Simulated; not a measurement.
System: C5H8 (charge 0, singlet). 
Geometry from a B3LYP-D3(BJ)/def2-TZVP optimisation:
```
C
C 1 1.3390
H 2 1.0858 1 117.29
H 1 1.0862 2 117.83 3 0.00
C 1 1.4510 4 115.37 2 180.00
C 5 1.3352 1 123.78 4 0.00
H 6 1.0816 5 121.69 1 -180.00
H 6 1.0840 7 116.95 5 -180.00
H 5 1.0844 6 118.57 7 0.00
C 2 1.4949 3 115.19 1 180.00
H 10 1.0884 2 113.08 3 180.00
H 10 1.0941 11 107.94 9 122.64
H 10 1.0941 11 107.94 12 114.72
```

CCSD(T) with the program in growing basis sets, 28 correlated electrons. Correlated levels leave the core frozen unless marked. UHF or UKS for open shells. No spin-orbit coupling. Non-relativistic. Costs are ratios of core time to the smallest set, on shared machines of one kind, and rough; they hold the program's checks for lower states.

| basis | functions | cost over smallest | E(corr) (Eh) | electronic atomisation energy (kcal/mol) |
|---|---|---|---|---|
| cc-pVDZ | 110 | 1× | -0.7625 | 1217.4 |
| cc-pVTZ | 262 | 10× | -0.9106 | 1277.1 |

Formally CCSD grows as o²v⁴ and (T) as o³v⁴; with o = 14 and v going from 91 to 243 both grow 51-fold in the last step, while integrals and the mean field grow more slowly. That step adds 148.1 mEh of correlation energy and 59.7 kcal/mol to the atomisation energy.
